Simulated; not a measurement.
Consider the redistribution: `B[CH2][AlH2]` + `O[CH2][Zn][F]` → `B[CH2][AlH][OH]` + `[CH3][Zn][F]`.

Computed with an electronic-structure code on PBE0-D4/def2-TZVP structures; ΔE is electronic, products minus reactants. CCSD(T)/CBS is the MP2 limit (def2-TZVPP, def2-QZVPP) plus CCSD(T) − MP2 in def2-TZVPP, frozen cores. Functionals use def2-TZVPP. Scalar relativity is left out up to krypton. Each species was taken in one conformer, which may not be the lowest.

`B[CH2][AlH2]`:

Cartesian coordinates in Å:
```
B 0.856 -1.057 0.322
C 0.482 0.036 -0.650
Al -1.095 0.889 0.199
H 1.594 -0.833 1.242
H 0.349 -2.143 0.250
H 0.070 -0.280 -1.614
H 1.173 0.880 -0.734
H -0.882 2.135 1.154
H -2.547 0.374 -0.169
```

`O[CH2][Zn][F]`:

```xyz
7

O    -0.961    0.716   -0.954
C    -0.238   -0.392   -0.438
Zn    0.630   -0.042    1.276
F     1.398    0.310    2.817
H    -0.338    1.376   -1.264
H     0.481   -0.784   -1.165
H    -0.972   -1.184   -0.272
```

`B[CH2][AlH][OH]`:

Cartesian coordinates in Å:
```
B -1.237 -0.703 -0.841
C -0.034 0.180 -1.061
Al 0.884 0.071 0.682
O 0.398 1.195 1.850
H -2.262 -0.251 -0.413
H -1.159 -1.892 -0.998
H -0.208 1.255 -1.167
H 0.745 -0.195 -1.733
H 2.073 -0.932 0.970
H 0.800 1.272 2.713
```

`[CH3][Zn][F]`:

Cartesian coordinates in Å:
```
C 0.022 -0.589 0.449
Zn -0.034 0.932 -0.710
F -0.085 2.327 -1.773
H 0.931 -1.166 0.273
H 0.008 -0.271 1.492
H -0.841 -1.234 0.270
```

```
          species  CAM-B3LYP-D4 energy (Eh)
   `B[CH2][AlH2]`                -308.95955
  `O[CH2][Zn][F]`               -1994.52902
`B[CH2][AlH][OH]`                -384.27553
   `[CH3][Zn][F]`               -1919.31624
```

Question: Work out ΔE.

Answer: ΔE = (-384.27553) + (-1919.31624) − (-308.95955) − (-1994.52902) = -0.10320 Eh = -64.8 kcal/mol. CCSD(T)/CBS gives -66.1 kcal/mol.

Largest T1 diagnostic among the species: 0.016.

At CCSD(T), def2-SVP lies +3.1 kcal/mol from the extrapolated value and def2-TZVPP +0.4 kcal/mol. From r2SCAN to r2SCAN0 (25 % exact exchange), in def2-TZVPP and without D4, ΔE moves by −0.8 kcal/mol.

Wall-clock times of runs on species here (6 to 10 atoms): PBE0-D4/def2-TZVPP single point (4 runs), 0.75 to 2.7 s each on 2 to 4 threads; CCSD(T)/def2-SVP single point (2 runs), 1.1 to 2.9 s each on 2 threads; B3LYP-D4/def2-TZVPP single point (4 runs), 1.1 to 4.3 s each on 2 to 4 threads; MP2/def2-QZVPP single point (2 runs), 12 to 19 s each on 2 threads; CCSD(T)/def2-TZVPP single point (2 runs), 22 to 66 s each on 2 threads; PBE0-D4/def2-TZVP vibrational analysis (4 runs), 15 s to 1.9 min each on 2 to 4 threads. They ran on Arm Neoverse V2 or Intel Xeon 6975P-C. The hosts were shared with other jobs. The program was a development build.
